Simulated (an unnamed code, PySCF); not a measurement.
Constitutional and geometric isomers with formula CH5NSi2. Isolated molecules, 0 K electronic values unless said otherwise. One relaxed conformer stands for each flexible species; it need not be the lowest. Strings in code marks are SMILES.

Quantity: electronic energy of isomers of CH5NSi2 relative to `C1=N[SiH2][SiH2]1`, in eV. The restricted reference of `C1N=[SiH][SiH2]1` and `[H]/N=[SiH]/[SiH]=C` is unstable towards unrestricted orbitals.

Level 1: frozen-core MP2/cc-pVTZ // B3LYP-D3(BJ)/def2-TZVP (unnamed code)
Level 2: PBE/6-31G* // B3LYP-D3(BJ)/def2-TZVP (PySCF)
Level 3: SVWN5/6-31G* // B3LYP-D3(BJ)/def2-TZVP (PySCF)
Level 4: HF/6-31G* // B3LYP-D3(BJ)/def2-TZVP (PySCF)

```tsv
species	level 1	level 2	level 3	level 4
`C1N=[SiH][SiH2]1`	0.78	0.76	0.67	1.47
`[H]/N=[SiH]\C=[SiH2]` (N–Si–C–Si torsion 180°)	0.60	0.93	0.95	1.29
`[H]/N=[SiH]/[SiH]=C` (C–Si–Si–N torsion 180°)	0.94	1.07	1.17	1.69
```
